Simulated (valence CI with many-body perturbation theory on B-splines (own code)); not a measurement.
# Rf³⁰⁺: key properties

Method: valence CI with perturbative core correlation (CI+MBPT): six valence electrons over a frozen Dirac-Fock core [Xe] 4f14, radial functions for each j: 7 s, 7 p, 8 d, 6 f, 4 g, 1 h, with the one-electron correlation potential Σ1 (screened to all orders), the two-electron term Σ2, the three-electron term Σ3, Breit, model QED; selected single and double excitations, second order for the rest, scaled by the run's own slope (own B-spline code, finite nucleus).

No measured spectrum was set against this ion. As an estimate, large intervals hold to a few tenths of a per cent, small ones and those within an open d or f shell to about a per cent. Not all symmetries were solved, so the list stops early. Among the levels kept, up to 490 cm⁻¹ of a level comes from second order outside the variational space, and about a tenth of that is noise between levels of different J, which matters for small intervals. Only levels of the ground parity were solved; by the run's estimate the other parity begins above the list, which can be wrong where configurations are misplaced.

Levels are named by their leading jj configuration (3d3/2^4 stands for four electrons in 3d with j = 3/2), which in mixed levels can hold well under half, so a name can repeat and another be missing.

Rates and lifetimes use the calculated energies. Strong lines usually hold to 10 to 20 %, long lifetimes can be off by a factor of two.

**Question.** What is the ground level?

**Answer.** (5d3/2^4 5d5/2^2) J=4, composition 41 % 5d⁶ ³F + 28 % 5d⁶ ⁵D + 15 % 5d⁶ ¹G, g = 1.237.

**Question.** Name the longest-lived excited levels whose lifetime is computed, and their main decay.

**Answer.** (5d3/2^4 5d5/2^2) J=2 at 16119 cm⁻¹ lives 290 s, mostly by E2 to (5d3/2^4 5d5/2^2) J=4; (5d3/2^4 5d5/2^2) J=0 at 57003 cm⁻¹ lives 729 ms, mostly by E2 to (5d3/2^4 5d5/2^2) J=2.

**Question.** What is the ionisation energy?

**Answer.** 937.21 eV; NIST lists 936 ± 4 eV (theoretical).

**Question.** How well does LS coupling describe the low levels?

**Answer.** Among the lowest 7 levels the leading LS term, summed over configurations, holds 50 % on average. For single configurations the figures are 49 % in LS and 98 % in jj coupling. Terms mix most in the J = 2 level at 16119 cm⁻¹, where the leading one holds 37 %.

Run time: the calculation behind this needed 39 min of wall time on one thread of Intel Xeon at 2.3 GHz. The host was shared, so the time is rough.
